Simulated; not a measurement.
The numbers below are computed, except where a source is named.
The uranium ion U71+, 21 electrons, occupied as [Ar] 3d3. Code: a radial shooting solver on a logarithmic mesh with Libxc functionals. Model: scalar-relativistic Kohn-Sham, BLYP, spin-polarised, spherical densities, finite nucleus; open shells are filled with parallel spins first (spin-orbit coupling, left out, can overturn this in heavy ions); Fermi nuclear charge, rms radius 5.8571 fm. Some entries of the table are withheld. Estimate them.

orbital,occ.,eigenvalue (Ry),<r> (bohr)
1s up,1,-8939.446,0.01366
1s down,1,-8939.426,0.01365
2s up,1,-2002.639,0.05702
2s down,1,-2001.193,0.05699
2p up,3,-1735.156,(1)
2p down,3,-1733.918,(2)
3s up,1,(3),0.1412
3s down,1,(4),0.1414
3p up,3,-692.1401,0.1432
3p down,3,-690.3429,0.1433
3d up,3,-635.5775,0.1281
3d down,0,-633.3113,0.1283

Answer. 
(1) 2p up <r> (bohr): 0.05300
(2) 2p down <r> (bohr): 0.05296
(3) 3s up eigenvalue (Ry): -768.4759
(4) 3s down eigenvalue (Ry): -766.6321

The calculation behind this took 0.13 s of wall time on one thread (processor not recorded).
